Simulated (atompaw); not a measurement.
## oxygen PAW (atompaw): all-electron and pseudo phase curves

oxygen (O), PAW, made with atompaw 4.2.0.5 (PBE, scalar-relativistic). Core [He], reference 2s1.75 2p4.25. Waves: 2s (bound): rc 1.25 bohr; 2s channel at 3.45 Ry: rc 0.80 bohr; 2p (bound): rc 1.25 bohr; 2p channel at 4.3 Ry: rc 1.25 bohr; 3d channel at 0.05 Ry: rc 1.25 bohr; 3d channel at 1.85 Ry: rc 1.25 bohr. Local part: bessel scheme, radius 1.00 bohr. Core correction: smooth core density matched at 1.05 bohr. Augmentation charge: sinc compensation charge, radius 0.95 bohr; PAW radius 1.25 bohr; waves and projectors: custom polynom vanderbiltortho.

The phase is arctan(r·u′/u) with u = r·R(r), unwrapped; energies in Ry, scanned from -4 to 5 Ry. A pole is an energy at which the radial function vanishes at the test radius. The pseudo phase is shifted by a multiple of π to meet the all-electron one at the reference energy, and phase errors are pseudo minus all-electron; the curves can meet again beyond the range given. Levels narrower than the energy grid can be missing from the lists of poles.

Question: For each channel, where are the poles, and over which energies does the pseudopotential scatter like the atom?

Answer:

| channel | radius (bohr) | reference energy (Ry) | poles, all-electron | poles, pseudo | unbroken range about the reference energy with phases within 0.05 rad | phase error 1 Ry above the reference energy (rad) |
| --- | --- | --- | --- | --- | --- | --- |
| s | 1.25 | -1.77 | 2.06 | 2.06 | the whole range | -0.000 |
| p | 1.25 | -0.67 | 2.31 | 2.31 | the whole range | +0.000 |
| d | 1.25 | 0.05 | none | none | the whole range | +0.000 |

Phases in the d channel:

```
E (Ry)  all-electron  pseudo
 -4.00         1.263   1.263
 -3.52         1.252   1.252
 -3.04         1.241   1.241
 -2.56         1.228   1.228
 -2.08         1.213   1.213
 -1.60         1.197   1.197
 -1.12         1.179   1.179
 -0.64         1.158   1.158
 -0.16         1.135   1.135
  0.32         1.107   1.107
  0.80         1.074   1.074
  1.28         1.036   1.036
  1.76         0.989   0.989
  2.24         0.932   0.932
  2.72         0.860   0.860
  3.20         0.769   0.769
  3.68         0.651   0.651
  4.16         0.496   0.496
  4.64         0.297   0.297
```

Time and hardware: the atompaw run behind this needed 6.1 s of wall time on one thread (processor not recorded).
